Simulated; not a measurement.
Consider the formal exchange of groups at the Si–Si bond: `CO[Si]([SiH3])(Cl)Cl` + `CB(N)[SiH3]` → `CB(N)[SiH2][SiH3]` + `CO[SiH](Cl)Cl`.

Gas-phase electronic energies from the program, PBE0-D4/def2-TZVP geometries. CCSD(T)/CBS is the MP2 limit (def2-TZVPP, def2-QZVPP) plus CCSD(T) − MP2 in def2-TZVPP, frozen cores. DFT in def2-TZVPP. B3LYP here is the variant with VWN-RPA as its local correlation; programs differ in this. Each species was taken in one conformer, which may not be the lowest.

```
             level  ΔE (kJ/mol)  difference from CCSD(T)/CBS
            PBE-D4         -7.1                          1.6
         r2SCAN-D4         -9.9                         -1.2
           PBE0-D4         -8.8                         -0.1
          B3LYP-D4         -4.6                          4.1
           ωB97X-V         -7.4                          1.3
           ωB97M-V         -8.0                          0.7
            B2PLYP         -8.1                          0.6
               PBE         -8.7                          0.0
            r2SCAN        -10.1                         -1.4
              PBE0        -10.2                         -1.5
             B3LYP         -7.5                          1.2
     HF/def2-TZVPP         -8.6                          0.1
    MP2/def2-TZVPP         -9.6                         -0.9
SCS-MP2/def2-TZVPP         -8.7                          0.0
   CCSD/def2-TZVPP         -9.7                         -1.0
CCSD(T)/def2-TZVPP         -9.6                         -0.9
     HF/def2-QZVPP         -8.9                         -0.2
    MP2/def2-QZVPP         -9.2                         -0.5
SCS-MP2/def2-QZVPP         -8.4                          0.3
      HF/CBS(def2)         -8.9                         -0.2
     MP2/CBS(def2)         -8.7                          0.0
    CCSD/CBS(def2)         -8.8                         -0.1
       CCSD(T)/CBS         -8.7                            0
```

Largest T1 diagnostic among the species: 0.013.

CCSD(T)/CBS has its own doubt, a few kJ/mol and more with outer-core shells, so smaller differences from it don't rank the levels.

Wall times of runs on species here (9 to 15 atoms): PBE-D4/def2-TZVPP single point (4 runs), 1.6 to 15 s each on 2 to 4 threads; r2SCAN-D4/def2-TZVPP single point (4 runs), 2.5 to 21 s each on 2 to 4 threads; B97M-V/def2-TZVPP single point (3 runs), 10 to 44 s each on 2 to 4 threads; CCSD(T)/def2-TZVPP single point (4 runs), 17 s to 12 min each on 2 to 4 threads, plus one NVIDIA H100 GPU for one of the runs. They ran on AMD EPYC 9R45 or Arm Neoverse V1 (where recorded). Some hosts and some GPUs were shared, so the times are rough. The program was a development build.
